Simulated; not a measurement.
Program: an electronic-structure code.

Input:

```yaml
crystal:
  lattice:
    - [9.864, 0.0, 0.0]
    - [-4.932, 8.542475, 0.0]
    - [0.0, 0.0, 11.0]
  atoms:
    - { symbol: C, position: [-0.00382662, -0.00237774, 0.09310103] }
    - { symbol: C, position: [0.16186854, 0.07920832, 0.09308967] }
    - { symbol: C, position: [-0.00596158, 0.24703481, 0.09306931] }
    - { symbol: C, position: [0.16137397, 0.33070261, 0.09055753] }
    - { symbol: C, position: [-0.00382393, 0.498579, 0.0931069] }
    - { symbol: C, position: [0.16186987, 0.58268667, 0.09310383] }
    - { symbol: C, position: [-0.00364124, 0.74819314, 0.09316175] }
    - { symbol: C, position: [0.16280039, 0.83141387, 0.09313576] }
    - { symbol: C, position: [0.24597638, -0.00236633, 0.09310099] }
    - { symbol: C, position: [0.41341675, 0.08135479, 0.09308474] }
    - { symbol: C, position: [0.24553045, 0.24654469, 0.09058302] }
    - { symbol: C, position: [0.41383539, 0.33070399, 0.09060345] }
    - { symbol: C, position: [0.24553026, 0.49901145, 0.09060276] }
    - { symbol: C, position: [0.41383661, 0.5831588, 0.09060362] }
    - { symbol: C, position: [0.24597895, 0.74837002, 0.09309047] }
    - { symbol: C, position: [0.41341668, 0.83208813, 0.09307393] }
    - { symbol: C, position: [0.49659262, -0.00169043, 0.09316892] }
    - { symbol: C, position: [0.66302969, 0.0815287, 0.09318404] }
    - { symbol: C, position: [0.49751234, 0.24704102, 0.0930903] }
    - { symbol: C, position: [0.6632006, 0.3311492, 0.09307859] }
    - { symbol: C, position: [0.49797933, 0.49900496, 0.09061882] }
    - { symbol: C, position: [0.66532265, 0.58267593, 0.09310102] }
    - { symbol: C, position: [0.49751181, 0.75049825, 0.09308185] }
    - { symbol: C, position: [0.66320112, 0.83207964, 0.09306363] }
    - { symbol: C, position: [0.74624621, -0.00169821, 0.0931462] }
    - { symbol: C, position: [0.91245825, 0.08134044, 0.09307927] }
    - { symbol: C, position: [0.74624598, 0.24797141, 0.09315454] }
    - { symbol: C, position: [0.91246093, 0.33114638, 0.09307822] }
    - { symbol: C, position: [0.74691211, 0.49857564, 0.09307142] }
    - { symbol: C, position: [0.9131333, 0.58175125, 0.09315299] }
    - { symbol: C, position: [0.74691151, 0.74836555, 0.09306066] }
    - { symbol: C, position: [0.91313269, 0.83141023, 0.09314159] }
    - { symbol: Fe, position: [0.32959431, 0.41480252, 0.2256595], spin: 1.76 }
magnetization:
  spin_polarized: true
basis:
  ecutwfc: 420.0
kpoints:
  mp_grid: { grid: [2, 2, 1] }
hamiltonian:
  xc: pbesol
scf:
  occupations: { method: gaussian, width: 0.05 }
  lower_state_search: "off"
  max_iter: 89
neb:
  images: 5
  f_tol: 0.05
  initial_path: idpp
  max_iterations: 8
  final_atoms:
    - { symbol: C, position: [-0.00382662, -0.00237774, 0.09310103] }
    - { symbol: C, position: [0.16186854, 0.07920832, 0.09308967] }
    - { symbol: C, position: [-0.00596158, 0.24703481, 0.09306931] }
    - { symbol: C, position: [0.16137397, 0.33070261, 0.09055753] }
    - { symbol: C, position: [-0.00382393, 0.498579, 0.0931069] }
    - { symbol: C, position: [0.16186987, 0.58268667, 0.09310383] }
    - { symbol: C, position: [-0.00364124, 0.74819314, 0.09316175] }
    - { symbol: C, position: [0.16280039, 0.83141387, 0.09313576] }
    - { symbol: C, position: [0.24597638, -0.00236633, 0.09310099] }
    - { symbol: C, position: [0.41341675, 0.08135479, 0.09308474] }
    - { symbol: C, position: [0.24553045, 0.24654469, 0.09058302] }
    - { symbol: C, position: [0.41383539, 0.33070399, 0.09060345] }
    - { symbol: C, position: [0.24553026, 0.49901145, 0.09060276] }
    - { symbol: C, position: [0.41383661, 0.5831588, 0.09060362] }
    - { symbol: C, position: [0.24597895, 0.74837002, 0.09309047] }
    - { symbol: C, position: [0.41341668, 0.83208813, 0.09307393] }
    - { symbol: C, position: [0.49659262, -0.00169043, 0.09316892] }
    - { symbol: C, position: [0.66302969, 0.0815287, 0.09318404] }
    - { symbol: C, position: [0.49751234, 0.24704102, 0.0930903] }
    - { symbol: C, position: [0.6632006, 0.3311492, 0.09307859] }
    - { symbol: C, position: [0.49797933, 0.49900496, 0.09061882] }
    - { symbol: C, position: [0.66532265, 0.58267593, 0.09310102] }
    - { symbol: C, position: [0.49751181, 0.75049825, 0.09308185] }
    - { symbol: C, position: [0.66320112, 0.83207964, 0.09306363] }
    - { symbol: C, position: [0.74624621, -0.00169821, 0.0931462] }
    - { symbol: C, position: [0.91245825, 0.08134044, 0.09307927] }
    - { symbol: C, position: [0.74624598, 0.24797141, 0.09315454] }
    - { symbol: C, position: [0.91246093, 0.33114638, 0.09307822] }
    - { symbol: C, position: [0.74691211, 0.49857564, 0.09307142] }
    - { symbol: C, position: [0.9131333, 0.58175125, 0.09315299] }
    - { symbol: C, position: [0.74691151, 0.74836555, 0.09306066] }
    - { symbol: C, position: [0.91313269, 0.83141023, 0.09314159] }
    - { symbol: Fe, position: [0.32959431, 0.41480252, 0.2256595] }
  order_check: true
```

Command:

```bash
$ dft run input.yaml --threads 4 --pin off --max-ram 10240MiB --backend cpu --events-out ev --progress --plain --runs-dir out
```

Q: What does the program answer?

A: The input was rejected before any iteration.

```
Error: invalid value for `neb.final_atoms`: is identical to crystal.atoms — the two endpoints must differ for a path to exist
```

Timing: the PBEsol path search behind this (33 atoms in its input) lasted 0.03 s of wall time on 4 threads of Intel Xeon Platinum 8488C (Sapphire Rapids). The host was shared, so the time is rough. The program was a development build.
